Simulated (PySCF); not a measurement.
A TDDFT job was run through a driver script with this input:

```
{"job": {"kind": "uv", "xc": "CAM-B3LYP", "basis": "def2-SVPD", "nstates": 8, "ntriplets": 3}, "charge": 0, "multiplicity": 1}
C     -2.965331    -1.434991     0.021608
S     -2.489210     0.161956    -0.705642
C     -0.804273     0.404296    -0.242555
Si    -0.181775     2.090067    -0.848942
C     -0.089285    -0.482187     0.454162
Si     1.694773    -0.264382     0.987478
P      3.036017    -0.383433    -0.821829
H     -4.010647    -1.571211    -0.236837
H     -2.369375    -2.233024    -0.411716
H     -2.848349    -1.399258     1.101203
H     -1.116016     2.587622    -1.855878
H      1.161583     1.911757    -1.403822
H     -0.154580     2.993583     0.305770
H     -0.547540    -1.414784     0.762125
H      1.908761     1.010914     1.684447
H      2.014289    -1.358156     1.917809
H      3.915799    -1.294556    -0.267977
H      3.836400     0.682102    -0.451062
```

Output (SCF cycles cut):

```
converged SCF energy = -1438.8930326673

Static polarisability (au): isotropic 142.172, principal 113.457 137.532 175.528

Singlet excitations
state   eV       nm        f      main configurations
  1   4.9504    250.5   0.30260   H->L 0.96
  2   5.5723    222.5   0.00102   H->L+1 0.46, H->L+3 0.23, H->L+2 0.12
  3   5.8148    213.2   0.00480   H->L+2 0.38, H-1->L 0.26, H->L+3 0.10
  4   5.9115    209.7   0.00587   H-1->L 0.38, H->L+2 0.29, H-2->L 0.16
  5   6.0219    205.9   0.00034   H-2->L 0.50, H->L+1 0.10
  6   6.0991    203.3   0.02978   H->L+4 0.21, H->L+5 0.20, H->L+3 0.17
  7   6.2604    198.0   0.01299   H-1->L+2 0.24, H->L+4 0.23, H-1->L 0.21
  8   6.4293    192.8   0.00387   H->L+4 0.25, H-1->L+2 0.22, H->L+3 0.15

Triplet excitations (Tamm-Dancoff, eV): 3.3882 5.2385 5.3850
```

Method: TDDFT CAM-B3LYP/def2-SVPD, vertical, gas phase, core orbitals frozen in the response (PySCF 2.14.0, density-fitted response routines). One conformer (not necessarily the lowest) at the GFN2-xTB geometry, without solvent, vibrations or thermal averaging. GFN2-xTB frequencies show an imaginary mode (42i cm⁻¹), so this geometry is no minimum at that level.

Q: What share of the summed oscillator strength falls to the strongest level in this window?

A: State 1 at 250 nm: 0.3026 of 0.3613, or 84%.

Q: Give the mean polarisability in Å³.

A: 142.17 au × 0.148185 = 21.07 Å³.

Q: What is the total energy of state 6 at this geometry?

A: -1438.89303 + 0.22414 = -1438.66889 hartree.

Q: What is the gap between the lowest singlet and the lowest triplet?

A: 4.9504 − 3.3882 = 1.5622 eV (full response against Tamm–Dancoff).

Q: Give the energy of state 6 in hartree, cm⁻¹ and kJ/mol.

A: 0.22414 hartree, 49193 cm⁻¹, 588.5 kJ/mol.

Q: Write the structure that the coordinates describe.

A: `CS/C([SiH3])=C/[SiH2]P` (C3H11PSSi2), point group C1.

H and L stand for HOMO and LUMO.

The run took 2.4 min wall (with the writing of density and orbital grids) on Arm Neoverse N1, one thread, shared host with 64 logical CPUs at a one-minute load of 57, and the process peaked at 1.1 GiB of memory.

Conformer computed: `[CH3:1][S:2]/[C:3]([SiH3:4])=[CH:5]/[SiH2:6][PH2:7]`: C1–S2–C3–Si4 -177°, C3–C5–Si6–P7 -70°, H–P7–Si6–C5 -131°, H–P7–Si6–C5 137°.
